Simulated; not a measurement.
The gradient vanishes at this geometry of SnH3.

```xyz
4

Sn     0.3812     0.0746    -0.1683
H      0.5711    -0.4490     1.4493
H     -0.5428     1.5141    -0.2032
H     -0.4095    -1.1397    -1.0778
```
Charge 0, spin multiplicity 2.

Task: Is this stationary point a minimum or a saddle point for Hartree-Fock/def2-TZVP with def2 ECPs, unrestricted? Give the evidence from the Hessian.

Result: Minimum. Harmonic wavenumbers (cm⁻¹): 707, 766, 766, 1988, 1990, 1990. At this point <S²> = 0.75. Spin–orbit coupling is left out, which matters for heavy atoms.
